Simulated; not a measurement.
All-electron atom: the fluorine ion F4+ in 1s1.5 2s2 2p1.5 (fractional occupations, a model configuration). All-electron calculation, non-relativistic Kohn-Sham, PBE, spin-polarised, spherical densities, point nucleus; open shells are filled with parallel spins first. Program: a radial shooting solver on a logarithmic mesh with Libxc functionals.

Normalised radial functions P(r) = r R(r), r in bohr:

r         1s up  1s down  2s down
0.0172   0.7763   0.7730   0.2184
0.02169  0.9401   0.9362   0.2641
0.02713  1.1199   1.1152   0.3138
0.03394  1.3178   1.3123   0.3678
0.04246  1.5272   1.5209   0.4234
0.05355  1.7437   1.7368   0.4781
0.067    1.9344   1.9271   0.5207
0.08382  2.0830   2.0759   0.5432
0.1049   2.1618   2.1555   0.5326
0.1322   2.1403   2.1358   0.4710
0.1654   1.9999   1.9981   0.3477
0.207    1.7407   1.7423   0.1525
0.259    1.3876   1.3926  -0.1118
0.3266   0.9782   0.9848  -0.4357
0.4086   0.6091   0.6147  -0.7529
0.5111   0.3213   0.3263  -1.0139
0.6395   0.1379   0.1412  -1.1493
0.8064   0.0437   0.0453  -1.1114
1.009    0.0104   0.0109  -0.9153
1.262    0.0017   0.0018  -0.6326
1.579    0.0002   0.0002  -0.3570
1.991    0.0000   0.0000  -0.1519
2.491    0.0000   0.0000  -0.0486
3.117    0.0000   0.0000  -0.0106
3.9      0.0000   0.0000  -0.0015
4.918    0.0000   0.0000  -0.0001
6.153    0.0000   0.0000  0.0000

1s up: eigenvalue -821.67 eV, 0 radial nodes, <r> = 0.173 bohr, 90 % of the charge inside 0.308 bohr. 1s down: eigenvalue -804.11 eV, 0 radial nodes, <r> = 0.173 bohr, 90 % of the charge inside 0.310 bohr. 2s down: eigenvalue -117.64 eV, 1 radial node at r = 0.237 bohr, <r> = 0.827 bohr, 90 % of the charge inside 1.28 bohr.

The calculation behind this took 0.06 s of wall time on one thread (processor not recorded).
